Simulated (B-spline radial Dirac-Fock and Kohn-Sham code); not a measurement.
Compton profile of Am⁴⁹⁺

System: the Am⁴⁹⁺ ion in the configuration [Kr] 4d10.

Input of the calculation (task.json; shells as n, l, electrons):

```json
{"items": [{
  "Z": 95,
  "q": 49,
  "cfg": [[1, 0, 2], [2, 0, 2], [2, 1, 6], [3, 0, 2], [3, 1, 6], [3, 2, 10], [4, 0, 2], [4, 1, 6], [4, 2, 10]],
  "A": 243,
  "rrms": 5.9048,
  "do": ["scatter"],
  "s": [0.0, 0.05, 0.1, 0.15, 0.2, 0.25, 0.3, 0.35, 0.4, 0.45, 0.5, 0.6, 0.7, 0.8, 0.9, 1.0, 1.1, 1.2, 1.4, 1.6, 1.8, 2.0, 2.5, 3.0, 3.5, 4.0, 5.0, 6.0],
  "pz": [0, 0.1, 0.2, 0.3, 0.4, 0.5, 0.6, 0.8, 1.0, 1.2, 1.4, 1.6, 1.8, 2.0, 2.5, 3.0, 4.0, 5.0, 7.0, 10.0, 15.0, 20.0, 30.0, 40.0, 60.0, 100.0],
  "hv_scatter": [1000, 2000, 5000, 17479.3, 30000, 50000, 500000, 1000000]
}]}
```

Launch: `python xray_run.py task.json out`

Level of theory: the impulse approximation on Dirac-Fock orbitals of the configuration average with a finite nucleus; a radial B-spline solver. pz is in atomic units of momentum; subshell profiles are per electron, for a selection of subshells; open shells are spread over both j values by their weights.

```
 pz   J total  J 1s1/2   J 2p3/2   J 3d5/2   J 4d5/2
  0     1.787  0.00706    0.0147    0.0238    0.0502
0.6     1.782  0.00706    0.0147    0.0238    0.0502
0.8     1.779  0.00706    0.0147    0.0238    0.0502
  1     1.774  0.00705    0.0147    0.0238    0.0502
1.2     1.768  0.00705    0.0147    0.0238    0.0502
1.4     1.762  0.00705    0.0147    0.0238    0.0502
1.6     1.754  0.00705    0.0147    0.0238    0.0502
1.8     1.745  0.00705    0.0147    0.0238    0.0501
  2     1.735  0.00705    0.0147    0.0238    0.0501
2.5     1.705  0.00705    0.0147    0.0238    0.0501
  3     1.668  0.00704    0.0147    0.0238    0.0499
  4     1.572  0.00703    0.0147    0.0238    0.0489
  5     1.450  0.00701    0.0146    0.0238    0.0466
  7     1.161  0.00697    0.0146    0.0236    0.0369
 10    0.7764  0.00688    0.0144    0.0224    0.0171
 15    0.4513  0.00668    0.0135    0.0176   0.00342
 20    0.2950  0.00640    0.0119    0.0113   0.00281
 30    0.1312  0.00570   0.00768   0.00327   0.00134
 40   0.06425  0.00490   0.00424  0.000836  0.000374
 60   0.02122  0.00336   0.00109  6.69e-05  2.99e-05
100  0.005112  0.00140  9.10e-05  1.37e-06    < 1e-6
```

J(0) = 1.787. The 4d5/2 subshell gives the largest part, 17 %.

Mean momentum ⟨p⟩ by subshell (a.u.): 1s1/2 119, 2s1/2 42.1, 2p1/2 54.4, 2p3/2 42.9, 3s1/2 21.0, 3p1/2 24.9, 3p3/2 21.5, 3d3/2 25.8, 3d5/2 24.8, 4s1/2 12.3, 4p1/2 13.8, 4p3/2 12.6, 4d3/2 14.2, 4d5/2 13.8.
